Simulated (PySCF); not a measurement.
A GIAO shielding run with PySCF (density fitting, scalar relativity only through the core potential, gas phase) on `[O+]#[C-]->[Ru]([SiH3])([SiH3])(<-[C-]#[O+])(<-[C-]#[O+])<-[C-]#[O+]`, C4H6O4RuSi2:

```
$ OMP_NUM_THREADS=1 python probes_run.py task.json out

{"job": {"kind": "nmr", "xc": "wB97X-D", "basis": {"default": "pcSseg-1", "Ru": "def2-TZVP"}, "pop": false}, "charge": 0, "multiplicity": 1}
Ru    -0.002514    -0.003636     0.003285
Si    -0.012470    -0.010945     2.490711
H     -1.385043    -0.217876     3.056215
H      0.494756     1.277523     3.064580
H      0.850080    -1.098565     3.056646
Si     0.010402     0.016729    -2.483798
H     -0.317102    -1.323839    -3.068744
H      1.342551     0.414886    -3.043573
H     -0.991356     0.981198    -3.044267
C      1.931686    -0.020837     0.017520
O      3.069940    -0.030680     0.020866
C     -1.936791     0.011561    -0.022721
O     -3.074979     0.019128    -0.034748
C      0.014489     1.930583     0.009974
O      0.024884     3.068597     0.018412
C     -0.019369    -1.938137     0.008971
O     -0.027714    -3.076281     0.010929
```

Hardware: 1 thread of an AMD EPYC 7R43 64-Core, shared host.

Question: How large is the calculation?

Answer: 106 electrons, 254 basis functions and 1413 auxiliary functions.

Question: How long does it take, and how much memory does it need?

Answer: 91 s of wall time, with 15 SCF cycles and 7 response iterations; peak memory 1.6 GiB. Times on a shared host scatter by some tens of per cent.

Question: And these other runs on the same molecule and hardware: GIAO shielding at PBE0/pcSseg-1 (def2-TZVP on Ru)?

Answer: PBE0/pcSseg-1 (def2-TZVP on Ru): 254 functions, 100 s.
